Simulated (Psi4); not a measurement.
F₆Ga₂, singlet, geometry from GFN2-xTB (such geometries of metal compounds can be far from the true shape); Psi4 1.11 with M06/3-21G.

Psi4 was given this input:
```
memory 2 GB

molecule mol {
0 1
  Ga    1.493441   -0.012193    0.004877
  Ga   -1.493441    0.012193   -0.004877
  F     0.009976    1.223662    0.004357
  F     2.246525   -0.023817    1.544930
  F     2.256656   -0.012949   -1.530225
  F    -0.009976   -1.223662   -0.004357
  F    -2.256656    0.012949    1.530225
  F    -2.246525    0.023817   -1.544930
}

set basis 3-21g
set reference rks

energy('m06')
print_variables()
```

Predict the main parts of the log of this Psi4 run.


```
   => Loading Basis Set <=

    Name: 3-21G
    Role: ORBITAL
    Keyword: BASIS

         ---------------------------------------------------------
                                   SCF
               by Justin Turney, Rob Parrish, Andy Simmonett
                          and Daniel G. A. Smith
                              RKS Reference
         ---------------------------------------------------------

  ==> Geometry <==

    Molecular point group: ci
    Full point group: Ci

    Geometry (in Angstrom), charge = 0, multiplicity = 1:

       Center              X                  Y                   Z               Mass
    ------------   -----------------  -----------------  -----------------  -----------------
         GA           1.493441000000    -0.012193000000     0.004877000000    68.925573500000
         GA          -1.493441000000     0.012193000000    -0.004877000000    68.925573500000
         F            0.009976000000     1.223662000000     0.004357000000    18.998403162730
         F            2.246525000000    -0.023817000000     1.544930000000    18.998403162730
         F            2.256656000000    -0.012949000000    -1.530225000000    18.998403162730
         F           -0.009976000000    -1.223662000000    -0.004357000000    18.998403162730
         F           -2.256656000000     0.012949000000     1.530225000000    18.998403162730
         F           -2.246525000000     0.023817000000    -1.544930000000    18.998403162730

  Running in ci symmetry.

  Rotational constants: A =      0.07126  B =      0.02249  C =      0.01932 [cm^-1]
  Rotational constants: A =   2136.33958  B =    674.13277  C =    579.27217 [MHz]
  Nuclear repulsion = 1161.349762819267198

  Charge       = 0
  Multiplicity = 1
  Electrons    = 116
  Nalpha       = 58
  Nbeta        = 58

  ==> Algorithm <==

  SCF Algorithm Type is DF.
  DIIS enabled.
  MOM disabled.
  Fractional occupation disabled.
  Guess Type is SAD.
  Energy threshold   = 1.00e-06
  Density threshold  = 1.00e-06
  Integral threshold = 1.00e-12

  ==> Primary Basis <==

  Basis Set: 3-21G
    Blend: 3-21G
    Number of shells: 50
    Number of basis functions: 100
    Number of Cartesian functions: 100
    Spherical Harmonics?: false
    Max angular momentum: 2

  ==> DFT Potential <==

   => LibXC <=

    Version 7.1.2
    S. Lehtola, C. Steigemann, M. J. T. Oliveira, and M. A. L. Marques,  SoftwareX 7, 1–5 (2018) (10.1016/j.softx.2017.11.002)

   => Composite Functional: M06 <=

[...]
   @DF-RKS iter   4: -4426.85571742139655   -5.32993e-02   5.82524e-04 ADIIS/DIIS
   @DF-RKS iter   5: -4426.85617877125787   -4.61350e-04   2.07366e-04 ADIIS/DIIS
   @DF-RKS iter   6: -4426.85624400135021   -6.52301e-05   2.67472e-05 DIIS
   @DF-RKS iter   7: -4426.85624517649831   -1.17515e-06   9.25968e-07 DIIS
   @DF-RKS iter   8: -4426.85624518012355   -3.62525e-09   2.23719e-07 DIIS
  Energy and wave function converged.

  ==> Post-Iterations <==

   Electrons on quadrature grid:
      Ntotal   =  116.0001252122 ; deviation = 1.252e-04

    Orbital Energies [Eh]
    ---------------------

    Doubly Occupied:

[...]
      29Ag    -0.390349

    Virtual:

[...]
    Final Occupation by Irrep:
             Ag    Au
    DOCC [    29,   29 ]
    NA   [    29,   29 ]
    NB   [    29,   29 ]

  @DF-RKS Final Energy: -4426.85624518012355

   => Energetics <=

    Nuclear Repulsion Energy =           1161.3497628192671982
    One-Electron Energy =               -8498.4255882604484214
    Two-Electron Energy =                3067.1440138969564941
    DFT Exchange-Correlation Energy =    -156.9244336358988221
    Empirical Dispersion Energy =           0.0000000000000000
    VV10 Nonlocal Energy =                  0.0000000000000000
    Total Energy =                      -4426.8562451801235511

Computation Completed

Properties will be evaluated at   0.000000,   0.000000,   0.000000 [a0]

Properties computed using the SCF density matrix

 Multipole Moments:

 ------------------------------------------------------------------------------------
     Multipole            Electronic (a.u.)      Nuclear  (a.u.)        Total (a.u.)
 ------------------------------------------------------------------------------------

 L = 1.  Multiply by 2.5417464519 to convert [e a0] to [Debye]
 Dipole X            :          0.0000000            0.0000000            0.0000000
 Dipole Y            :          0.0000000           -0.0000000           -0.0000000
 Dipole Z            :          0.0000000            0.0000000            0.0000000
 Magnitude           :                                                    0.0000000

 ------------------------------------------------------------------------------------

  Variable Map:
  ----------------------------------------------------------------------------
[...]
  Array Variable Map:
  ----------------------------------------------------------------------------
[...]
[...]
```
